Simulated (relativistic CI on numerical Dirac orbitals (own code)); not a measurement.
Line list: Forbidden lines, Ra⁸⁺

Computed by Dirac-Coulomb-Breit CI, KLI orbitals optimised for each configuration, a model potential for QED, unscaled Slater integrals (own radial code, finite nucleus).

Configurations in the expansion (outside the closed core [Xe] 4f14): 5d10.6s2, 5d10.6s.6p, 5d10.6s.6d, 5d10.6s.5f, 5d10.6s.6f, 5d9.6s2.5f, 5d10.6p.6d, 5d10.6s.6g, 5d10.6s.7s, 5d9.6s2.6p, 5d10.6s.7p, 5d10.5f.6d, 5d9.6s2.5g, 5d10.5g.6p, 5d10.6s.7d, 5d10.6s.5g, 5d10.6s.8s, 5d10.6s.8p, 5d10.6p.6g, 5d10.5f.5g, 5d10.6p2, 5d9.5f.6p2, 5d10.5f2, 5d9.5f3, 5d10.6d2, 5d9.5f.6d2, 5d10.5f.6p, 5d9.5f2.6p, 5d10.6f2, 5d9.5f.6f2, 5d10.5g2, 5d9.5f.5g2. Double excitations out of closed p, d and f shells are left out; levels of such configurations are missing from the list, as are those of other unlisted configurations, and high levels can miss mixing partners. These lack a partner that the ground configuration has and come out too high: 5d9.6s2.6p, 5d9.6s2.5g.

```tsv
λ vac (Å)	Lower	Upper	Type	A (s⁻¹)	gf	Branching (%)
293.20	5d9.6s2.5f 3H°_6 [87]	5d9.5f.6p2 3K°_8 [235]	E2	1.35e+04	2.95e-06	n/a
348.09	5d10.5f.6d 3H°_6 [115]	5d9.5f.6p2 3K°_8 [235]	E2	1.48e+03	4.58e-07	n/a
417.49	5d10.5f.6d 3H°_6 [115]	5d10.5f.5g 3K°_8 [178]	E2	9.49e+05	4.21e-04	98.9
516.82	5d10.6s.6p 3P°_1 [3]	5d10.6s.5f 1F°_3 [10]	E2	4.30e+03	1.20e-06	62.2
528.63	5d10.6s.6p 3P°_0 [2]	5d10.6s.5f 3F°_2 [7]	E2	2.03e+04	4.25e-06	59.4
534.23	5d10.5f.6p 3G_4 [20]	5d10.5f2 1I_6 [78]	E2	1.61e+04	8.97e-06	72.2
552.23	5d10.6s.6p 3P°_1 [3]	5d10.6s.5f 3F°_3 [8]	E2	2.15e+04	6.88e-06	92.4
555.42	5d10.6s.6p 3P°_1 [3]	5d10.6s.5f 3F°_2 [7]	E2	1.34e+04	3.11e-06	39.3
586.37	5d10.5f.6p 3G_4 [20]	5d10.5f2 3H_6 [66]	E2	3.98e+03	2.67e-06	41.0
594.45	5d10.5f.6p 3G_4 [20]	5d10.5f2 3H_5 [64]	E2	1.52e+04	8.87e-06	34.8
595.10	5d10.5f.6p 3D_3 [21]	5d10.5f2 3H_5 [64]	E2	6.44e+03	3.76e-06	14.7
814.32	5d10.6s.6p 3P°_2 [4]	5d10.6s.5f 3F°_4 [9]	E2	5.50e+03	4.92e-06	100.0
826.63	5d10.6s.6p 3P°_2 [4]	5d10.6s.5f 3F°_3 [8]	E2	1.66e+03	1.19e-06	7.1
854.60	5d10.5f.6p 1G_4 [35]	5d10.5f2 1I_6 [78]	E2	6.18e+03	8.80e-06	27.7
891.86	5d10.5f.6p 1F_3 [27]	5d10.5f2 3H_5 [64]	E2	1.58e+03	2.07e-06	3.6
899.07	5d10.5f.6p 3F_4 [28]	5d10.5f2 3H_6 [66]	E2	2.81e+03	4.43e-06	29.0
916.26	5d10.6s.6p 1P°_1 [5]	5d10.6s.5f 1F°_3 [10]	E2	2.57e+03	2.27e-06	37.3
918.74	5d10.5f.6p 3G_5 [29]	5d10.5f2 3H_6 [66]	E2	2.84e+03	4.67e-06	29.2
1444.4	5d10.6s.6p 3P°_0 [2]	5d10.6s.6p 3P°_2 [4]	E2	1.62e+02	2.54e-07	6.1
1663.6	5d10.6s.6p 3P°_1 [3]	5d10.6s.6p 3P°_2 [4]	E2	1.54e+02	3.20e-07	5.8
1663.6	5d10.6s.6p 3P°_1 [3]	5d10.6s.6p 3P°_2 [4]	M1	2.35e+03	4.87e-06	88.1
```

Terms are leading LS components. Brackets give the number of a level in order of energy, since labels repeat. The list gives strong lines, with weight on those to low levels, among the lowest 253 of 5418 levels, so that lines to higher ones, which can be the strongest, are missing. Levels whose partners in the same complex of configurations lie outside the list can be far off, and so can their lines. Rates are taken at the computed energies, electric ones in the length gauge.

At this charge configurations can still be misplaced by up to about 7 % of their energy. Levels and lines within the n = 5 or 6 shells can be off by up to 10 % or somewhat more, and those that change n by about 2 %, since core polarisation is missing. Levels that differ in their count of f electrons can be misplaced by several ten thousand cm⁻¹, since the correlation energy of f electrons is missing or only estimated; rates across such gaps can be off by orders of magnitude.

**Question.** From the table, what is the radiative lifetime of 5d10.5f2 3H_6?

**Answer.** The listed rates from this level add up to about 9.64e+03 s⁻¹, 99 % of its decay; with all channels τ = 1.03e-04 s.

LS names give the leading component of a level, which can be under half, so a name can repeat, a term be missing and a line seem to break the LS rules.

Timing: the run behind this took 15 s of wall time on one thread of Arm Neoverse N1. The host was shared with other jobs, which can slow a run.
